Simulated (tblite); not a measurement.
C5H12FNSi.
Numbering: `[NH2:1][Si@@H:2]1[CH2:3][CH2:4][C@H:5]1[CH2:6][CH2:7][F:8]` (hydrogens: H9, H10 on N1; H11 on Si2; H12, H13 on C3; H14, H15 on C4; H16 on C5; H17, H18 on C6; H19, H20 on C7)

Computed with GFN2-xTB (tblite), gas phase: L-BFGS steps from a force-field or distance-geometry start until the largest atomic force falls under 0.01 eV/Å.

The end geometry, which sets the zero of energy:
```
atom  x, y, z in Å
N1     -1.5956    1.3169    1.6112
Si2    -0.8905    1.0598    0.0616
C3     -1.7562    0.1673   -1.3992
C4     -0.6295   -0.8839   -1.4449
C5      0.0655   -0.5926   -0.0976
C6      1.5843   -0.5751   -0.1585
C7      2.1672   -0.2330    1.2017
F8      3.5375   -0.1159    1.1335
H9     -2.0745    2.1831    1.7919
H10    -2.0731    0.5572    2.0689
H11    -0.1890    2.2974   -0.2669
H12    -1.8970    0.6947   -2.3392
H13    -2.7131   -0.2830   -1.1382
H14    -0.9842   -1.9091   -1.5473
H15     0.0518   -0.6792   -2.2699
H16    -0.2374   -1.3292    0.6512
H17     1.9207    0.1714   -0.8811
H18     1.9678   -1.5480   -0.4807
H19     1.9584   -1.0150    1.9391
H20     1.7819    0.7270    1.5614
```

**Question.** These geometries come from the run, each turned onto the end geometry. Order them by energy, lowest first.
A.
```
atom  x, y, z in Å
N1     -2.1794    0.9245    1.4806
Si2    -0.8868    1.0369    0.3455
C3     -1.2261    0.4790   -1.4497
C4     -0.8515   -0.9604   -1.0408
C5      0.0297   -0.6479    0.1910
C6      1.5024   -0.6311   -0.2155
C7      2.4240   -0.0304    0.8346
F8      3.7163    0.0033    0.3549
H9     -2.6913    1.7559    1.7205
H10    -2.8116    0.1417    1.4422
H11    -0.1661    2.2616    0.6651
H12    -0.5010    0.8722   -2.1600
H13    -2.2163    0.5861   -1.8862
H14    -1.7447   -1.5186   -0.7550
H15    -0.3334   -1.5267   -1.8135
H16    -0.0940   -1.3573    1.0130
H17     1.6144   -0.0787   -1.1528
H18     1.8262   -1.6599   -0.4011
H19     2.4520   -0.6368    1.7463
H20     2.1322    0.9971    1.0779
```
B.
```
atom  x, y, z in Å
N1     -1.9916    0.9589    1.5429
Si2    -0.8503    1.0601    0.2573
C3     -1.3228    0.4279   -1.4952
C4     -0.8325   -0.9799   -1.1060
C5      0.0283   -0.6342    0.1341
C6      1.5079   -0.5925   -0.2142
C7      2.3524   -0.0674    0.9366
F8      3.6772   -0.0082    0.5617
H9     -2.5301    1.7748    1.7781
H10    -2.5526    0.1257    1.6282
H11    -0.2022    2.3597    0.3898
H12    -0.7221    0.8361   -2.3069
H13    -2.3658    0.4746   -1.8087
H14    -1.6848   -1.6050   -0.8411
H15    -0.2754   -1.4809   -1.8972
H16    -0.1274   -1.3277    0.9626
H17     1.6518    0.0547   -1.0837
H18     1.8572   -1.5973   -0.4762
H19     2.3051   -0.7225    1.8159
H20     2.0728    0.9537    1.2191
```
C.
```
atom  x, y, z in Å
N1     -1.5933    1.3439    1.6043
Si2    -0.8925    1.0577    0.0580
C3     -1.7549    0.1629   -1.4037
C4     -0.6350   -0.8957   -1.4360
C5      0.0620   -0.5965   -0.0908
C6      1.5809   -0.5619   -0.1580
C7      2.1702   -0.2640    1.2106
F8      3.5188   -0.0027    1.1177
H9     -2.0486    2.2252    1.7712
H10    -2.0978    0.6044    2.0643
H11    -0.1742    2.2839   -0.2820
H12    -1.8856    0.6866   -2.3475
H13    -2.7157   -0.2826   -1.1499
H14    -0.9997   -1.9188   -1.5256
H15     0.0473   -0.7072   -2.2636
H16    -0.2299   -1.3352    0.6601
H17     1.9013    0.2181   -0.8517
H18     1.9724   -1.5162   -0.5228
H19     2.0666   -1.1144    1.8919
H20     1.7027    0.6233    1.6506
```
D.
```
atom  x, y, z in Å
N1     -2.2661    0.9417    1.4290
Si2    -0.7824    0.9233    0.5387
C3     -1.1138    0.5134   -1.2999
C4     -0.8772   -0.9807   -0.9872
C5      0.0251   -0.8048    0.2560
C6      1.4629   -0.6494   -0.2418
C7      2.3835    0.0217    0.7690
F8      3.6677    0.1101    0.2734
H9     -2.7770    1.8105    1.3800
H10    -2.8998    0.1944    1.1853
H11     0.0453    2.0434    0.9751
H12    -0.3844    0.9063   -2.0005
H13    -2.0765    0.7530   -1.7367
H14    -1.8163   -1.4836   -0.7384
H15    -0.3815   -1.5229   -1.7927
H16     0.0001   -1.6162    0.9838
H17     1.4088   -0.0313   -1.1369
H18     1.8865   -1.6198   -0.5291
H19     2.4365   -0.5468    1.7061
H20     2.0535    1.0484    0.9637
```
E.
```
atom  x, y, z in Å
N1     -1.8524    1.1152    1.6081
Si2    -0.8739    1.0443    0.1934
C3     -1.4741    0.3528   -1.4945
C4     -0.7805   -0.9963   -1.2149
C5      0.0409   -0.6312    0.0440
C6      1.5356   -0.5451   -0.2237
C7      2.2816   -0.1298    1.0313
F8      3.6319   -0.0161    0.7870
H9     -2.4472    1.9155    1.7438
H10    -2.3076    0.2825    1.9460
H11    -0.1601    2.3187    0.1583
H12    -1.0324    0.8551   -2.3532
H13    -2.5408    0.2625   -1.6903
H14    -1.5060   -1.7790   -0.9929
H15    -0.1599   -1.3413   -2.0414
H16    -0.1175   -1.3430    0.8566
H17     1.7334    0.1834   -1.0118
H18     1.9167   -1.5133   -0.5593
H19     2.1695   -0.8727    1.8284
H20     1.9378    0.8485    1.3820
```

**Answer.** C (0.003 eV), E (0.027 eV), B (0.062 eV), A (0.114 eV), D (0.293 eV).

In the order of the answer:

```
step  E above end (eV)  largest force (eV/Å)  rms force component (eV/Å)  rms distance from end (Å)  rms bond change (Å)  bond most changed (Å)
 127             0.003                  0.04                       0.010                      0.063                0.000         Si2–H11 +0.001
  73             0.027                  0.07                       0.017                      0.442                0.001           C4–C5 +0.003
  48             0.062                  0.13                       0.048                      0.632                0.002           C4–C5 +0.005
  28             0.114                  0.24                       0.059                      0.775                0.003          Si2–C5 +0.009
   9             0.293                  0.34                       0.098                      0.885                0.005          Si2–C5 +0.013
```

What follows is the cost of the whole relaxation. The run took 2.6 s on an Intel Xeon at 2.70 GHz with one thread, shared host with 64 logical CPUs at a one-minute load of 9.9.
